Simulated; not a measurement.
Values are calculated unless marked as measured or tabulated.
Species: Md. Configuration: [Xe] 4f14 5d10 5f13 6s1 6p6 7s2 7p1 (not the ground configuration). Level of theory: scalar-relativistic Kohn-Sham, BLYP, spin-polarised, spherical densities, finite nucleus; open shells are filled with parallel spins first (spin-orbit coupling, left out, can overturn this in heavy ions); Fermi nuclear charge, rms radius 5.89 fm (estimated from 0.836 A^(1/3) + 0.57 fm) (a radial shooting solver on a logarithmic mesh with Libxc functionals).

Normalised radial functions P(r) = r R(r), r in bohr:

r,6p down,5f up,6d up
0.0004964,0.0011,0.0000,0.0000
0.0008151,0.0023,0.0000,0.0000
0.001349,0.0051,0.0000,0.0000
0.002216,0.0110,0.0000,0.0001
0.003638,0.0233,0.0000,0.0003
0.005975,0.0474,0.0000,0.0011
0.00989,0.0905,0.0002,0.0038
0.01624,0.1479,0.0014,0.0126
0.02667,0.1783,0.0074,0.0363
0.04415,0.0780,0.0357,0.0848
0.0725,-0.1696,0.1343,0.1276
0.119,-0.1823,0.3613,0.0524
0.1955,0.2678,0.5601,-0.1474
0.3236,0.0646,0.1915,-0.0674
0.5314,-0.4910,-0.7080,0.2574
0.8727,0.3709,-1.0451,0.0201
1.445,0.9383,-0.6318,-0.5098
2.372,0.4334,-0.2130,-0.6165
3.895,0.0597,-0.0394,-0.3867
6.397,0.0016,-0.0030,-0.1309
10.59,0.0000,0.0000,-0.0173
17.39,0.0000,0.0000,-0.0006

6p down: eigenvalue -30.628 eV, 4 radial nodes at r = 0.0524, 0.149, 0.337, 0.746 bohr, <r> = 1.56 bohr, 90 % of the charge inside 2.26 bohr. 5f up: eigenvalue -12.757 eV, 1 radial node at r = 0.363 bohr, <r> = 1.05 bohr, 90 % of the charge inside 1.68 bohr. 6d up (empty): eigenvalue -3.349 eV, 3 radial nodes at r = 0.136, 0.356, 0.889 bohr, <r> = 2.83 bohr, 90 % of the charge inside 4.54 bohr.

Timing: the run behind this took 0.43 s on one thread (processor not recorded).
